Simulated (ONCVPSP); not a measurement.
# Logarithmic derivatives: K (Z = 19), ONCV

K (Z = 19), optimised norm-conserving Vanderbilt (ONCV), made with ONCVPSP 4.0.1 (Wu-Cohen, fully relativistic). Core [Ar], reference 4p1. Waves: s scattering state at 0.04 Ha: rc 3.50 bohr, ncon 4, nbas 8, qcut 2.1 1/bohr, 3 projectors, debl 3.6 Ha; 4p: rc 3.20 bohr, ncon 4, nbas 9, qcut 2.7 1/bohr, 2 projectors, debl 2.6 Ha; d scattering state at 0.03 Ha: rc 2.80 bohr, ncon 4, nbas 7, qcut 3.3 1/bohr, 3 projectors, debl 2.7 Ha. Local part: polynomial inside 2.35 bohr (lpopt 5, dvloc0 2 Ha). Core correction: Teter function, fcfact 4.25, rcfact 1.45.

Open shells are filled in proportion to 2j + 1.

In the s channel the program set the typed energies aside and used 0.050, 3.650, 7.250 Ha.

The phase is arctan(r·R′/R) of the radial function R(r), unwrapped; energies in Ha, scanned from -2 to 5 Ha. A pole is an energy at which the radial function vanishes at the test radius. The pseudo phase is shifted by a multiple of π to meet the all-electron one at the reference energy, and phase errors are pseudo minus all-electron; the curves can meet again beyond the range given. Levels narrower than the energy grid can be missing from the lists of poles. n/a: not evaluated, since a narrow level or a reset projector energy made the automatic matching unsafe.

```json
{"channel": "s", "radius (bohr)": "3.56", "reference energy (Ha)": "0.05", "poles, all-electron": "0.55, 2.83", "poles, pseudo": "0.53, 2.80", "unbroken range about the reference energy with phases within 0.05 rad": "n/a", "phase error 1 Ha above the reference energy (rad)": "n/a"}
{"channel": "p3/2", "radius (bohr)": "3.25", "reference energy (Ha)": "-0.05", "poles, all-electron": "-0.71, 1.15, 3.95", "poles, pseudo": "0.92, 3.29", "unbroken range about the reference energy with phases within 0.05 rad": "-0.4 to 0.1", "phase error 1 Ha above the reference energy (rad)": "-0.069"}
{"channel": "p1/2", "radius (bohr)": "3.25", "reference energy (Ha)": "-0.05", "poles, all-electron": "-0.72, 1.14, 3.94", "poles, pseudo": "0.92, 3.29", "unbroken range about the reference energy with phases within 0.05 rad": "-0.4 to 0.1", "phase error 1 Ha above the reference energy (rad)": "-0.067"}
{"channel": "d5/2", "radius (bohr)": "2.83", "reference energy (Ha)": "0.03", "poles, all-electron": "0.30, 2.30", "poles, pseudo": "0.30, 2.30", "unbroken range about the reference energy with phases within 0.05 rad": "the whole range", "phase error 1 Ha above the reference energy (rad)": "-0.009"}
{"channel": "d3/2", "radius (bohr)": "2.83", "reference energy (Ha)": "0.03", "poles, all-electron": "0.30, 2.30", "poles, pseudo": "0.30, 2.30", "unbroken range about the reference energy with phases within 0.05 rad": "the whole range", "phase error 1 Ha above the reference energy (rad)": "-0.009"}
```

Phases in the d5/2 channel:

```tsv
E (Ha)	all-electron	pseudo
-1.98	1.358	1.357
-1.62	1.331	1.330
-1.26	1.290	1.289
-0.90	1.221	1.220
-0.54	1.068	1.066
-0.18	0.347	0.345
0.18	-1.396	-1.396
0.54	-1.824	-1.827
0.90	-2.742	-2.755
1.26	-4.244	-4.245
1.62	-4.533	-4.533
1.98	-4.646	-4.646
2.34	-4.720	-4.720
2.70	-4.790	-4.790
3.06	-4.891	-4.890
3.42	-5.155	-5.152
3.78	-6.780	-6.759
4.14	-7.553	-7.550
4.50	-7.703	-7.702
4.86	-7.769	-7.769
```

Cost: the ONCVPSP run behind this took 7.8 s of wall time on one thread (processor not recorded).
